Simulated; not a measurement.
Task: Mc I, 115 electrons, occupied as [Rn] 5f14 6d10 7s1 7p4 (a chosen configuration; the ground configuration is not known). Calculated with a radial shooting solver on a logarithmic mesh with Libxc functionals: Dirac Kohn-Sham, BLYP, spin-unpolarised, spherical densities, finite nucleus; open shells fill j = l - 1/2 first; Fermi nuclear charge, rms radius 6.1 fm (estimated from 0.836 A^(1/3) + 0.57 fm). Some entries of the table are withheld. Estimate them.

orbital,occ.,eigenvalue (Ry),<r^2> (bohr^2),<1/r> (bohr^-1)
1s1/2,2,-15133.93,0.0001280,199.5
2s1/2,2,-3116.594,0.001805,54.06
2p1/2,2,(1),0.001140,55.28
2p3/2,4,(2),0.002287,29.69
3s1/2,2,-840.5936,0.01203,18.75
3p1/2,2,(3),0.01041,18.94
3p3/2,4,(4),0.01638,12.14
3d3/2,4,-520.0212,0.01194,12.04
3d5/2,6,-482.8348,0.01344,11.10
4s1/2,2,-243.6024,0.05408,7.932
4p1/2,2,-225.4234,0.05209,7.900
4p3/2,4,-160.5036,0.07593,5.596
4d3/2,4,-131.8009,0.07169,5.429
4d5/2,6,-121.6458,0.07835,5.090
4f5/2,6,-84.05616,0.06643,4.881
4f7/2,8,-81.04190,0.06933,4.755
5s1/2,2,-65.14860,0.2071,3.667
5p1/2,2,-56.82611,0.2132,3.578
5p3/2,4,-37.86518,0.3062,2.686
5d3/2,4,-25.63626,0.3412,2.487
5d5/2,6,-23.00636,0.3730,2.347
6s1/2,2,-12.85941,0.8329,1.653
6p1/2,2,-9.72566,0.9345,1.547
5f5/2,6,-8.45429,0.4893,1.997
5f7/2,8,-7.87076,0.5126,1.945
6p3/2,4,-5.49850,1.442,1.165
6d3/2,4,-1.82608,2.284,0.9214
6d5/2,6,-1.46070,2.631,0.8547
7s1/2,1,-1.35704,4.759,0.6338
7p1/2,2,-0.64736,7.034,0.5208
7p3/2,2,-0.25202,14.83,0.3523

Result: 
(1) 2p1/2 eigenvalue (Ry): -3047.478
(2) 2p3/2 eigenvalue (Ry): -2117.648
(3) 3p1/2 eigenvalue (Ry): -804.5330
(4) 3p3/2 eigenvalue (Ry): -578.6695

Cost: the run behind this took 0.32 s (wall time) on one thread of Arm Neoverse N1. The host was shared with other jobs.
